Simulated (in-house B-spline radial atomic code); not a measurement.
Orbital energies and mean radii along the 49-electron series, configuration [Kr] 4d10 4f3. The effective charge is n√(-2ε), a non-relativistic measure. Computed with a B-spline radial code for spherical atoms: non-relativistic Hartree-Fock, average of the configuration, point nuclei.

For ions that NIST doesn't list, the configuration is carried over from the isoelectronic series.

This level leaves out relativity, spin-orbit splitting included, which matters for heavy ions.

```tsv
ion	Z	energy of 3s (Eh)	mean radius of 3s (bohr)	energy of 4d (Eh)	mean radius of 4d (bohr)	effective charge of 3s
Sg57+	106	-343.36	0.14446	-141.29	0.26893	78.616
Bh58+	107	-352.15	0.14295	-145.6	0.26548	79.615
Hs59+	108	-361.04	0.14146	-149.98	0.26212	80.615
Mt60+	109	-370.06	0.14	-154.42	0.25884	81.615
Ds61+	110	-379.18	0.13857	-158.92	0.25564	82.615
Rg62+	111	-388.41	0.13718	-163.48	0.25253	83.615
Cn63+	112	?	?	?	?	?
Fl65+	114	?	?	?	?	?
Mc66+	115	-426.46	0.13185	-182.37	0.24079	87.615
Lv67+	116	-436.26	0.13058	-187.25	0.23803	88.615
Ts68+	117	?	?	?	?	?
Og69+	118	-456.17	0.12812	-197.19	0.23269	90.615
```

Task: Fill in the row of Cn63+.

Result: energy of 3s (Eh): -397.76; mean radius of 3s (bohr): 0.1358; energy of 4d (Eh): -168.11; mean radius of 4d (bohr): 0.24949; effective charge of 3s: 84.615.

Task: Fill in the row of Fl65+.

Result: energy of 3s (Eh): -416.78; mean radius of 3s (bohr): 0.13314; energy of 4d (Eh): -177.55; mean radius of 4d (bohr): 0.24362; effective charge of 3s: 86.615.

Task: Fill in the row of Ts68+.

Result: energy of 3s (Eh): -446.16; mean radius of 3s (bohr): 0.12934; energy of 4d (Eh): -192.19; mean radius of 4d (bohr): 0.23533; effective charge of 3s: 89.615.

Task: How does the screening of 3s change?

Result: Z less the effective charge goes from 27.38 at Z = 106 to 27.38 at Z = 118.

Run times: 12 timed runs behind this took 0.05 to 0.18 s of wall time each (median 0.08 s), on one thread (processor not recorded).
